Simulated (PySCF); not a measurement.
Input for PySCF:
```python
from pyscf import gto, scf, dft

mol = gto.Mole()
mol.atom = '''
    F    -1.12581513   -0.20827277    0.03627766
    C    -0.01622539    0.50613994    0.03483249
    F     1.48248929   -0.31974200   -0.08779885
'''
mol.basis = '3-21g'
mol.spin = 2
mol.verbose = 4
mol.build()

mf = dft.UKS(mol)
mf.xc = 'tpss'
mf.kernel()
```

Task: What does this run give for the nuclear repulsion energy, <S^2>, number of basis functions, total energy, Mulliken (on the basis functions themselves) charges in atom order?

Result: 
| Item | Result |
|---|---|
| nuclear repulsion energy | 54.7096 Eh |
| <S^2> | 2.006 |
| number of basis functions | 27 |
| total energy | -236.3045 Eh |
| Mulliken (on the basis functions themselves) charges in atom order | F1 -0.19, C2 0.34, F3 -0.15 |

These values belong to the state on which the SCF converged, which isn't shown to be the lowest.
